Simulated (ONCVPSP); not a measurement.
Pseudopotential generation for dysprosium: ONCV, LDA (Perdew-Wang 92), scalar-relativistic.

Input for ONCVPSP 4.0.1:

```
# ATOM AND REFERENCE CONFIGURATION
# atsym  z   nc   nv     iexc    psfile
  Dy 66.00    9    4  -001012      upf
#
#   n    l    f
    1    0    2.00
    2    0    2.00
    2    1    6.00
    3    0    2.00
    3    1    6.00
    3    2   10.00
    4    0    2.00
    4    1    6.00
    4    2   10.00
    4    3   10.00
    5    0    2.00
    5    1    6.00
    6    0    2.00
#
# PSEUDOPOTENTIAL AND OPTIMIZATION
# lmax
    3
#
#   l,   rc,      ep,       ncon, nbas, qcut
    0    2.35    0.00    4    7    4.50
    1    1.75    0.00    4    7    4.60
    2    2.15    0.02    3    7    4.00
    3    0.90    0.00    4    8   17.70
#
# LOCAL POTENTIAL
# lloc, lpopt,  rc(5),   dvloc0
    4    5    0.80    3.00
#
# VANDERBILT-KLEINMAN-BYLANDER PROJECTORs
# l, nproj, debl
    0    2    3.60
    1    2    1.60
    2    1    2.50
    3    2    1.80
#
# MODEL CORE CHARGE
# icmod, fcfact, rcfact
    3    4.75    1.25
#
# LOG DERIVATIVE ANALYSIS
# epsh1, epsh2, depsh
   -3.00    5.00    0.02
#
# OUTPUT GRID
# rlmax, drl
    6.00    0.01
#
# TEST CONFIGURATIONS
# ncnf
    4
# nvcnf
#   n    l    f
    4
    4    3   10.00
    5    0    2.00
    5    1    6.00
    6    0    1.00
#
    4
    4    3   10.00
    5    0    2.00
    5    1    6.00
    6    0    0.00
#
    4
    4    3    9.00
    5    0    2.00
    5    1    6.00
    6    0    0.00
#
    5
    4    3   10.00
    5    0    2.00
    5    1    6.00
    6    0    0.00
    5    2    1.00
#
```

Command:

```bash
oncvpsp.x < Dy.dat > Dy.out
```

Output (shortened: citation, most of the input echo, consistency checks and plot data are left out):

```
ONCVPSP  (Optimized Norm-Conservinng Vanderbilt PSeudopotential)
scalar-relativistic version 4.0.1

LXC   Exchange
LXC     Slater exchange (LDA)
LXC     [1] P. A. M. Dirac,  Math. Proc. Cambridge Philos. Soc. 26, 376 (1930)
LXC   Correlation
LXC     Perdew & Wang (LDA)

sratom123: lschfb convergence ERROR n,l,iter=   4   3   4
```

The run stopped because the all-electron bound-state solver failed for one shell.

The run took about 0.04 s on one core of a shared server CPU.
